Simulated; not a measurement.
Reactions of C₂H₇ClSi₂, SMILES `C=C[SiH2][SiH2]Cl`.

Computed with an electronic-structure code on PBE0-D4/def2-TZVP structures; ΔE is electronic, products minus reactants. CCSD(T)/CBS adds triple-zeta CCSD(T) − MP2 to the extrapolated MP2 energy (def2 sets, frozen cores). This one scheme is used for every species. Functionals use def2-TZVPP. For Br, Ge outer-core shells are correlated without core-valence functions, which leaves a few kJ/mol of doubt a bond. Scalar relativity is left out up to krypton. One conformer a species, not always the lowest.

```tsv
reaction	CCSD(T)/CBS(def2) (kJ/mol)
`C=C[SiH2][SiH2]Cl` + H–F → `F[SiH2][SiH2]Cl` + ethylene	?
`C=C[SiH2][SiH2]Cl` + HBr → `C=C[SiH2]Br` + `[SiH3]Cl`	-99
`C=C[SiH2][SiH2]Cl` + `F[Si](S)(Cl)Cl` → `F[Si](Cl)(Cl)S[SiH2]Cl` + `C=C[SiH3]`	?
`C=C[SiH2][SiH2]Cl` + H–F → `C=C[SiH2][SiH2]F` + HCl	-24
`C=C[SiH2][SiH2]Cl` + `O[SiH2]F` → `C=C[SiH2]O[SiH2]F` + `[SiH3]Cl`	-110
`C=C[SiH2][SiH2]Cl` + `C=N` → `C=C[SiH2]C=N` + `[SiH3]Cl`	12
`C=C[SiH2][SiH2]Cl` + `C[NH][GeH2][Cl]` → `C[N]([SiH2]Cl)[GeH2][Cl]` + `C=C[SiH3]`	-71
`C=C[SiH2][SiH2]Cl` + CH₃OH → `OC[SiH2]Cl` + `C=C[SiH3]`	11
`C=C[SiH2][SiH2]Cl` → `C=C[SiH2]Cl` + `[SiH2]`	229
`C=C[SiH2][SiH2]Cl` + HCl → `C=C[SiH2]Cl` + `[SiH3]Cl`	?
```

Task: Fill in the missing values. (Best estimate.)

Result: Computed: `C=C[SiH2][SiH2]Cl` + H–F → `F[SiH2][SiH2]Cl` + ethylene: -114.7 kJ/mol; `C=C[SiH2][SiH2]Cl` + `F[Si](S)(Cl)Cl` → `F[Si](Cl)(Cl)S[SiH2]Cl` + `C=C[SiH3]`: -66.2 kJ/mol; `C=C[SiH2][SiH2]Cl` + HCl → `C=C[SiH2]Cl` + `[SiH3]Cl`: -99.2 kJ/mol.

Largest T1 diagnostic: 0.014, for `[SiH2]`.

Wall-clock times of runs on species here (2 to 13 atoms): PBE0-D4/def2-TZVPP single point (22 runs), 0.15 to 9 s each on 2 to 4 threads, plus one NVIDIA H100 GPU for 3 of the runs; PBE0-D4/def2-TZVP vibrational analysis (17 runs), 0.9 s to 3.5 min each on 2 to 4 threads, plus one NVIDIA H100 GPU for one of the runs. They ran on various AMD EPYC, Arm Neoverse and Intel Xeon processors (where recorded). Some hosts and some GPUs were shared with other jobs. The program was a development build.
